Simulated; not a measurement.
`OCC[SiH2]O` + HCl → `OCC[SiH2]Cl` + H₂O  (ligand exchange at the Si–O bond)

Calculated with an electronic-structure code (gas phase, PBE0-D4/def2-TZVP geometries, no zero-point term in ΔE). CCSD(T)/CBS adds triple-zeta CCSD(T) − MP2 to the extrapolated MP2 energy (def2 sets, frozen cores). This one scheme is used for every species. DFT in def2-TZVPP. B3LYP here is the variant with VWN-RPA as its local correlation; programs differ in this. One conformer a species, not always the lowest.

(1) Is it downhill or uphill in electronic energy at CCSD(T)/CBS, and by how much? (Estimate.)

(2) What do these levels give: PBE-D4, r2SCAN-D4, ωB97X-V, B2PLYP, B3LYP, HF/def2-TZVPP, MP2/def2-TZVPP, CCSD/def2-TZVPP, HF/def2-QZVPP, MP2/def2-QZVPP, SCS-MP2/def2-QZVPP, MP2/CBS(def2)? (Estimate.)

Largest T1 diagnostic among the species: 0.011.

Results:

(1) Computed: Nearly level: ΔE = -0.01 eV.

(2) The calculation gave: PBE-D4 -0.05, r2SCAN-D4 0.01, ωB97X-V 0.02, B2PLYP 0.04, B3LYP 0.04, HF/def2-TZVPP 0.05, MP2/def2-TZVPP 0.02, CCSD/def2-TZVPP 0.06, HF/def2-QZVPP 0.05, MP2/def2-QZVPP -0.02, SCS-MP2/def2-QZVPP 0.01, MP2/CBS(def2) -0.05 eV.

Wall-clock times of runs on species here (2 to 13 atoms): CCSD(T)/def2-QZVPP single point (2 runs), 0.95 to 1.4 s each on 2 threads; CCSD(T)/def2-TZVPP single point (4 runs), 0.25 s to 3.7 min each on 2 to 4 threads. They ran on Arm Neoverse V1 or Arm Neoverse V2 (where recorded). Some hosts were shared, so the times are rough. The program was a development build.
